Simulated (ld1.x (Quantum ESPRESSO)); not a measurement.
## How hard is this francium RRKJ potential?

francium, norm-conserving RRKJ (Kleinman–Bylander form), made with ld1.x (Quantum ESPRESSO) 7.5 (PBE, scalar-relativistic). Core [Xe] 4f14 5d10, reference 6s2 6p6 6d0 7s0 7p0 (charge +1). Waves: 6s (bound): rc 1.70 bohr; 6p (bound): rc 2.60 bohr; 5f channel at -0.1 Ry: rc 3.85 bohr; 6d (bound, empty): rc 4.20 bohr. Local part: the d channel. Core correction: a·sin(br)/r model core inside 1.35 bohr. rho0 = 0.01.

The pseudo-atom Hamiltonian at the reference potential is diagonalised in spherical Bessel functions j_l(qr) that vanish at 20 bohr, with q² up to the cutoff. All-electron valence levels (Ry): 6s -2.4798, 7s -0.4369, 6p -1.2799, 7p -0.2453, 6d -0.2986.

Question: How do the lowest levels (Ry) of each channel move with the cutoff, and are there ghosts?

Answer:

```json
{"cutoff (Ry)": "8", "s #1": "-2.2689", "s #2": "-0.4586", "s #3": "-0.1443", "p #1": "-1.2381", "p #2": "-0.2433", "p #3": "-0.0814", "f #1": "-0.0556", "f #2": "0.0255", "d #1": "-0.2986", "d #2": "-0.0867", "Σ f·Δε (mRy)": "672.9"}
{"cutoff (Ry)": "15", "s #1": "-2.4140", "s #2": "-0.4598", "s #3": "-0.1443", "p #1": "-1.2749", "p #2": "-0.2460", "p #3": "-0.0822", "f #1": "-0.0570", "f #2": "0.0195", "d #1": "-0.2986", "d #2": "-0.0867", "Σ f·Δε (mRy)": "161.8"}
{"cutoff (Ry)": "25", "s #1": "-2.4259", "s #2": "-0.4600", "s #3": "-0.1443", "p #1": "-1.2798", "p #2": "-0.2464", "p #3": "-0.0823", "f #1": "-0.0570", "f #2": "0.0195", "d #1": "-0.2986", "d #2": "-0.0867", "Σ f·Δε (mRy)": "108.6"}
{"cutoff (Ry)": "40", "s #1": "-2.4661", "s #2": "-0.4602", "s #3": "-0.1443", "p #1": "-1.2799", "p #2": "-0.2464", "p #3": "-0.0824", "f #1": "-0.0570", "f #2": "0.0195", "d #1": "-0.2986", "d #2": "-0.0867", "Σ f·Δε (mRy)": "27.6"}
{"cutoff (Ry)": "55", "s #1": "-2.4789", "s #2": "-0.4603", "s #3": "-0.1443", "p #1": "-1.2799", "p #2": "-0.2464", "p #3": "-0.0824", "f #1": "-0.0570", "f #2": "0.0195", "d #1": "-0.2986", "d #2": "-0.0867", "Σ f·Δε (mRy)": "2.0"}
{"cutoff (Ry)": "80", "s #1": "-2.4798", "s #2": "-0.4603", "s #3": "-0.1443", "p #1": "-1.2799", "p #2": "-0.2464", "p #3": "-0.0824", "f #1": "-0.0570", "f #2": "0.0195", "d #1": "-0.2986", "d #2": "-0.0867", "Σ f·Δε (mRy)": "0.2"}
{"cutoff (Ry)": "400", "s #1": "-2.4799", "s #2": "-0.4603", "s #3": "-0.1443", "p #1": "-1.2799", "p #2": "-0.2464", "p #3": "-0.0824", "f #1": "-0.0570", "f #2": "0.0195", "d #1": "-0.2986", "d #2": "-0.0867", "Σ f·Δε (mRy)": "0.0"}
```

Result: no extra level below or beside the all-electron valence levels (s, p, f, d tested); 10 mRy is reached at 50 Ry and 1 mRy at 60 Ry.

Its largest configuration-test error is +616 meV.

Cost: the calculation behind this took 2.2 s of wall time on one thread (processor not recorded).
